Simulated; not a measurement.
All-electron atom: Mc in [Rn] 5f14 6d10 7s2 7p3 (a chosen configuration; the ground configuration is not known).

Calculated with a radial shooting solver on a logarithmic mesh with Libxc functionals: scalar-relativistic Kohn-Sham, revPBE, spin-unpolarised, spherical densities, point nucleus.

Energy parts (hartree):
| part | energy |
|---|---|
| total | -50659.0016 |
| kinetic | 70748.5852 |
| electron-nucleus | -138451.5468 |
| Hartree | 17767.3243 |
| exchange-correlation | -723.3643 |

Orbitals (lengths in bohr, moments of r in powers of bohr; r(max) is where P^2 peaks; r(90%) holds 90 % of the orbital's charge):
[
 {"orbital": "1s", "occ.": "2", "eigenvalue (hartree)": "-7688.178", "r(90%)": "0.0177", "r(max)": "0.004769", "<r>": "0.009175", "<r^2>": "0.0001246"},
 {"orbital": "2s", "occ.": "2", "eigenvalue (hartree)": "-1588.524", "r(90%)": "0.0615", "r(max)": "0.03209", "<r>": "0.03870", "<r^2>": "0.001810"},
 {"orbital": "2p", "occ.": "6", "eigenvalue (hartree)": "-1154.147", "r(90%)": "0.0662", "r(max)": "0.03070", "<r>": "0.04013", "<r^2>": "0.001989"},
 {"orbital": "3s", "occ.": "2", "eigenvalue (hartree)": "-428.3154", "r(90%)": "0.150", "r(max)": "0.09381", "<r>": "0.1017", "<r^2>": "0.01192"},
 {"orbital": "3p", "occ.": "6", "eigenvalue (hartree)": "-313.2385", "r(90%)": "0.170", "r(max)": "0.1042", "<r>": "0.1132", "<r^2>": "0.01491"},
 {"orbital": "3d", "occ.": "10", "eigenvalue (hartree)": "-250.2013", "r(90%)": "0.162", "r(max)": "0.08666", "<r>": "0.1048", "<r^2>": "0.01282"},
 {"orbital": "4s", "occ.": "2", "eigenvalue (hartree)": "-124.2064", "r(90%)": "0.311", "r(max)": "0.2086", "<r>": "0.2171", "<r^2>": "0.05328"},
 {"orbital": "4p", "occ.": "6", "eigenvalue (hartree)": "-87.16988", "r(90%)": "0.357", "r(max)": "0.2377", "<r>": "0.2479", "<r^2>": "0.06978"},
 {"orbital": "4d", "occ.": "10", "eigenvalue (hartree)": "-63.21836", "r(90%)": "0.377", "r(max)": "0.2407", "<r>": "0.2563", "<r^2>": "0.07541"},
 {"orbital": "4f", "occ.": "14", "eigenvalue (hartree)": "-41.49439", "r(90%)": "0.368", "r(max)": "0.2024", "<r>": "0.2425", "<r^2>": "0.06768"},
 {"orbital": "5s", "occ.": "2", "eigenvalue (hartree)": "-33.28173", "r(90%)": "0.599", "r(max)": "0.4146", "<r>": "0.4267", "<r^2>": "0.2036"},
 {"orbital": "5p", "occ.": "6", "eigenvalue (hartree)": "-20.92098", "r(90%)": "0.707", "r(max)": "0.4820", "<r>": "0.5006", "<r^2>": "0.2810"},
 {"orbital": "5d", "occ.": "10", "eigenvalue (hartree)": "-12.10536", "r(90%)": "0.808", "r(max)": "0.5291", "<r>": "0.5624", "<r^2>": "0.3578"},
 {"orbital": "5f", "occ.": "14", "eigenvalue (hartree)": "-4.10322", "r(90%)": "0.981", "r(max)": "0.5769", "<r>": "0.6560", "<r^2>": "0.4977"},
 {"orbital": "6s", "occ.": "2", "eigenvalue (hartree)": "-6.58879", "r(90%)": "1.20", "r(max)": "0.8116", "<r>": "0.8558", "<r^2>": "0.8150"},
 {"orbital": "6p", "occ.": "6", "eigenvalue (hartree)": "-3.14813", "r(90%)": "1.53", "r(max)": "0.9946", "<r>": "1.078", "<r^2>": "1.297"},
 {"orbital": "6d", "occ.": "10", "eigenvalue (hartree)": "-0.79419", "r(90%)": "2.17", "r(max)": "1.253", "<r>": "1.470", "<r^2>": "2.472"},
 {"orbital": "7s", "occ.": "2", "eigenvalue (hartree)": "-0.69241", "r(90%)": "2.93", "r(max)": "1.791", "<r>": "2.034", "<r^2>": "4.649"},
 {"orbital": "7p", "occ.": "3", "eigenvalue (hartree)": "-0.15194", "r(90%)": "4.99", "r(max)": "2.652", "<r>": "3.294", "<r^2>": "12.56"}
]

The highest occupied level is 7p at -4.134 eV. Summed over all electrons, <r^2> = 96.23 bohr^2, which gives a Langevin (diamagnetic) susceptibility term of -76.2 x 10^-6 cm^3/mol.

Time and hardware: the run behind this needed 0.22 s of wall time on one thread (processor not recorded).
